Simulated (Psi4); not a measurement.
1-Propenyl radical (C3H5, SMILES [CH]=CC), doublet (typed; the unrestricted solution is spin-contaminated), geometry from GFN2-xTB.

Input for Psi4:
```
memory 2 GB

molecule {
0 2
  C     1.32517045    0.17996425   -0.00948946
  C     0.06095864    0.44136230   -0.01602886
  H     2.25652235    0.69360547   -0.03009773
  H    -0.31124892    1.47566041   -0.05242127
  C    -1.04589578   -0.57280156    0.02299841
  H    -0.64250733   -1.58055333    0.05836424
  H    -1.67008190   -0.40821458    0.90058097
  H    -1.67408412   -0.47164793   -0.86130678
}

set basis 3-21g
set reference uhf

energy('omp2')
print_variables()
```

Task: Give the nuclear repulsion energy at the level OMP2/3-21G (Psi4).

Result: 64.7735 Eh

Task: Give the plain MP2 correlation energy on the UHF orbitals, before OMP2 optimises them (3-21G).

Result: -0.2407 Eh

Task: What SCF-reference <S^2> does OMP2/3-21G give?

Result: 0.958

Task: What total energy does OMP2/3-21G give?

Result: -116.033830 Ha

Task: What is the computed number of basis functions (OMP2/3-21G)?

Result: 37

These values belong to the state on which the SCF converged, which isn't shown to be the lowest.
